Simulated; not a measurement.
Values are calculated unless marked as measured or tabulated.
The table gives one normalised radial function P(r) = r R(r) (large component) of Es3+ in [Rn] 5f10 (r in bohr). Level of theory: Dirac Kohn-Sham, BLYP, spin-unpolarised, spherical densities, point nucleus; open shells are shared between the two j in proportion to 2j + 1; speed of light set to 685.18 atomic units (5 times the physical value, a model run) (a radial shooting solver on a logarithmic mesh with Libxc functionals).

r	P
0.001062	0.0370
0.001227	0.0419
0.001428	0.0477
0.001649	0.0537
0.001905	0.0603
0.002217	0.0678
0.002561	0.0754
0.002957	0.0832
0.003443	0.0917
0.003976	0.0995
0.004592	0.1069
0.005345	0.1135
0.006173	0.1182
0.007187	0.1205
0.0083	0.1194
0.009585	0.1138
0.01116	0.1022
0.01289	0.0846
0.01488	0.0599
0.01733	0.0259
0.02001	-0.0132
0.02311	-0.0573
0.0269	-0.1055
0.03107	-0.1476
0.03617	-0.1807
0.04177	-0.1934
0.04824	-0.1803
0.05616	-0.1331
0.06486	-0.0569
0.07491	0.0421
0.0872	0.1524
0.1007	0.2361
0.1172	0.2709
0.1354	0.2304
0.1564	0.1138
0.182	-0.0676
0.2102	-0.2435
0.2428	-0.3587
0.2827	-0.3533
0.3264	-0.2072
0.377	0.0426
0.4389	0.3278
0.5069	0.5101
0.5901	0.5175
0.6815	0.3248
0.787	-0.0145
0.9162	-0.4246
1.058	-0.7536
1.222	-0.9500
1.423	-0.9869
1.643	-0.8834
1.897	-0.6978
2.209	-0.4776
2.551	-0.2940
2.97	-0.1530
3.43	-0.0711
3.961	-0.0280
4.611	-0.0085
5.325	-0.0022

Which n and l does it have? It may be an empty orbital.

Answer. n = 6, l = 0: the number of nodes gives n - l - 1 = 5, the rise at small r points to l (this Dirac orbital starts as r^gamma with gamma = sqrt((l + 1)^2 - (Z/c)^2) = 0.99; the j = 1/2 orbital of l + 1 starts with the same power, but with a smaller coefficient, and then steepens), and the extent must fit the shell. The curve is that of 6s1/2. 6s1/2: eigenvalue -65.603 eV, 5 radial nodes at r = 0.0191, 0.0706, 0.173, 0.369, 0.783 bohr, <r> = 1.49 bohr, 90 % of the charge inside 2.12 bohr.

Timing: the run behind this needed 0.16 s on one thread (processor not recorded).
